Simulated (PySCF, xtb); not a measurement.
(E)-1-chloro-1-fluoroprop-1-ene (C₃H₄ClF), SMILES C(=C(/F)Cl)/C.

Harmonic wavenumbers (cm⁻¹) from GFN2-xTB (xtb) at its own minimum, in rising order: 135, 207, 209, 342, 432, 478, 728, 816, 999, 1009, 1031, 1131, 1255, 1399, 1464, 1472, 1723, 3009, 3023, 3064, 3111.

**Question.** What does PySCF with PBE-D3(BJ)/def2-SVP give at its own minimum? (The exact figures need the calculation; the answer reports its results.)

**Answer.** 140, 202, 221, 372, 456, 542, 747, 782, 974, 1001, 1037, 1121, 1278, 1347, 1406, 1409, 1707, 2964, 3030, 3086, 3140. Paired by order, the mean absolute difference is 27 cm⁻¹ and the zero-point energies are 38.6 and 38.5 kcal/mol.
